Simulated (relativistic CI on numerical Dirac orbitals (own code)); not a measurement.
## One change at a time: Mt48+

Base calculation: Dirac-Coulomb-Breit CI, orbitals from a KLI potential per configuration, model QED, unscaled Slater integrals.

Configuration list (outside the closed core [Kr]): 4d¹⁰4f¹⁴5s, 4d¹⁰4f¹⁴5p, 4d¹⁰4f¹⁴5d, 4d¹⁰4f¹³5s², 4d¹⁰4f¹⁴5f, 4d¹⁰4f¹⁴5g, 4d¹⁰4f¹³5s5p, 4d⁹4f¹⁴5s², 4d¹⁰4f¹⁴6s, 4d¹⁰4f¹³5s5d, 4d¹⁰4f¹⁴6p, 4d¹⁰4f¹³5s5f, 4d⁹4f¹⁴5s5p, 4d¹⁰4f¹⁴6d, 4d¹⁰4f¹³5s6s, 4d¹⁰4f¹⁴6f, 4d¹⁰4f¹³5s5g. Double excitations out of closed p, d and f shells are left out; levels of such configurations are missing from the list, as are those of other unlisted configurations, and high levels can miss mixing partners.

Variants: (1) P86 correlation estimate; (2) Breit term removed; (3) QED terms removed. Shifts of the energy above 4d¹⁰4f¹⁴5s ²S1/2, in eV, for the lowest level and the first level of each name with at least 55 % of one term (blank where a level changes its place among those of its configuration and J or its character, or is not in the variant):

```csv
Level,Base,Δ(1),Δ(2),Δ(3)
4d¹⁰4f¹⁴5s ²S1/2,0.000,0.000,0.000,0.000
4d¹⁰4f¹⁴5p ²P°1/2,106.550,+0.298,-1.586,+1.651
4d¹⁰4f¹⁴5p ²P°3/2,338.898,+0.299,+0.736,+1.687
4d¹⁰4f¹³5s² ²F°7/2,364.675,+1.341,-1.989,-2.341
4d¹⁰4f¹³5s² ²F°5/2,396.869,+1.341,-1.145,-2.447
4d¹⁰4f¹³5s5p ⁴G5/2,491.750,+1.620,-2.831,-0.816
4d¹⁰4f¹⁴5d ²D5/2,540.744,+0.561,+1.783,+2.114
4d¹⁰4f¹³5s5p ⁴G11/2,693.353,+1.620,-1.212,-0.672
4d¹⁰4f¹³5s5p ²D3/2,695.452,,,
4d¹⁰4f¹³5s5p ⁴F9/2,697.276,+1.620,-1.286,-0.672
4d¹⁰4f¹³5s5p ⁴D1/2,723.970,+1.620,-0.560,-0.776
4d¹⁰4f¹³5s5p ⁴D3/2,726.237,,,
4d¹⁰4f¹⁴5f ²F°5/2,736.207,+0.965,+2.266,+2.214
4d¹⁰4f¹³5s5p ²F5/2,744.119,+1.619,-0.473,-0.777
```

At this charge energies of transitions that change n are usually good to better than 1 %, and those within a shell (Δn = 0) to a few per cent.

Ionisation energy from the two ground configurations alone: base 2298.62 eV; P86 correlation estimate 2299.51 eV; Breit term removed 2301.55 eV; QED terms removed 2300.77 eV.

LS names give the leading component of a level, which can be under half, so a name can repeat, a term be missing and a line seem to break the LS rules.

Time and hardware: 4 timed runs behind this took 1.5 to 1.9 s of wall time each, on one thread of Intel Xeon Platinum 8259CL (Skylake/Cascade Lake). The hosts were shared with other jobs.
